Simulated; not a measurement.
Reactions of `O[Si](O)(F)CF`.

Gas-phase electronic energies from the program, PBE0-D4/def2-TZVP geometries. CCSD(T)/CBS adds triple-zeta CCSD(T) − MP2 to the extrapolated MP2 energy (def2 sets, frozen cores). This one scheme is used for every species. Double bonds are as drawn, so ΔE can hold a change between cis and trans. DFT in def2-TZVPP. Elements past krypton have def2 core potentials. For Sn outer-core shells are correlated without core-valence functions, which leaves a few kJ/mol of doubt a bond. Each species was taken in one conformer, which may not be the lowest. Close contacts that the SMILES don't draw, and that count in the energies: Al···F 2.00 Å in `FC[S][AlH2]`.

| reaction | CCSD(T)/CBS(def2) (eV) |
| --- | --- |
| `O[Si](O)(F)CF` + `B[SiH]([SiH3])Cl` → `B[Si](O)(O)F` + `FC[SiH]([SiH3])Cl` | 0.18 |
| `O[Si](O)(F)CF` + `CB(O)O` → `CB(O)OCF` + `O[SiH](O)F` | 0.26 |
| `O[Si](O)(F)CF` + `[CH3][Al]([OH])[F]` → `O[Si](O)(O)F` + `[CH3][Al]([F])[CH2]F` | ? |
| `O[Si](O)(F)CF` + `[OH][SnH3]` → `FC[O][SnH3]` + `O[SiH](O)F` | 0.21 |
| `O[Si](O)(F)CF` + `C/C=C\F` → `O[SiH](O)CF` + `C/C(F)=C\F` | 2.63 |
| `O[Si](O)(F)CF` + H–F → `O[Si](O)(F)F` + fluoromethane | -1.73 |
| `O[Si](O)(F)CF` + `C=C[SiH2][S][AlH2]` → `C=C[SiH2][Si](O)(O)F` + `FC[S][AlH2]` | ? |

(1) Fill in the missing values. (Estimate.)

Largest T1 diagnostic: 0.014, for `[OH][SnH3]`.

Results:

(1) The calculation gave: `O[Si](O)(F)CF` + `[CH3][Al]([OH])[F]` → `O[Si](O)(O)F` + `[CH3][Al]([F])[CH2]F`: +0.36 eV; `O[Si](O)(F)CF` + `C=C[SiH2][S][AlH2]` → `C=C[SiH2][Si](O)(O)F` + `FC[S][AlH2]`: +1.11 eV.

Wall-clock times of runs on species here (2 to 14 atoms): PBE0-D4/def2-TZVPP single point (21 runs), 0.15 to 5.5 s each on 2 to 4 threads, plus one NVIDIA H100 GPU for one of the runs; PBE0-D4/def2-TZVP vibrational analysis (14 runs), 1.2 s to 3.7 min each on 2 to 4 threads. They ran on various AMD EPYC, Arm Neoverse and Intel Xeon processors (where recorded). Some hosts and some GPUs were shared, so the times are rough. The program was a development build.
